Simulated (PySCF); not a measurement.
In(Cl)2(OH)(OH2) (Cl2H3InO2), SMILES O.[Cl][In]([OH])[Cl] (of its parts, which are bonded in the computed structure), neutral, multiplicity 1.

Geometry: PBE0-D3(BJ)/def2-SVP. The def2 effective core potentials stand for the cores of In; spin–orbit coupling is left out. One conformer was computed; it need not be the lowest.

Calculation: PySCF with M06-2X/def2-TZVP.

Computed frontier levels, gap, dipole moment and polarisability:
```yaml
highest_occupied_level: -10.28 eV
lowest_empty_level: -1.19 eV
orbital_gap: 9.08 eV
dipole_moment: 3.00 D
quadrupole, principal values (traceless, Buckingham form, about the centre of nuclear charge): -12.22, -1.00, 13.22 D·Å
mean_static_polarisability: 66.2 bohr³ (9.81 Å³)
polarisability_principal_values: 52.7, 67.3, 78.6 bohr³
```
